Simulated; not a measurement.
Basis-set extrapolation for CH₄BNO₂, SMILES `NB1OCO1` (PBE0-D4/def2-TZVP geometry, frozen core). Multiplicity 1, RHF reference.

```json
{"": "HF", "def2-TZVPP": "-269.281880", "def2-QZVPP": "-269.294559"}
{"": "MP2 correlation", "def2-TZVPP": "-0.930674", "def2-QZVPP": "-1.000506"}
{"": "CCSD(T) correlation", "def2-TZVPP": "-0.986740", "def2-QZVPP": "not run"}
```

Energies in hartree. Use E(X) = E(∞) + A·exp(−7.88·√X) for Hartree–Fock and E(X) = E(∞) + B·X^(−2.97) for correlation, with X = 3 and 4, and add CCSD(T) minus MP2 of the smaller set to the MP2 limit.

Problem. What is the CCSD(T) energy at the basis-set limit?

Solution. HF limit: -269.294559 + (-0.012679) × 0.13774 = -269.29631. MP2 limit: -1.000506 + (-0.069832) × 0.74074 = -1.05223. Higher-order term: -0.986740 − (-0.930674) = -0.05607. Total: -270.40461 hartree, 3.70 eV below CCSD(T)/def2-TZVPP.

Wall times of runs on this molecule (9 atoms): PBE0-D4/def2-TZVPP single point, 2.6 s; PBE0-D4/def2-TZVP vibrational analysis, 1.8 min. They ran on 2 threads of Arm Neoverse V2. The hosts were shared, and the program was a development build.
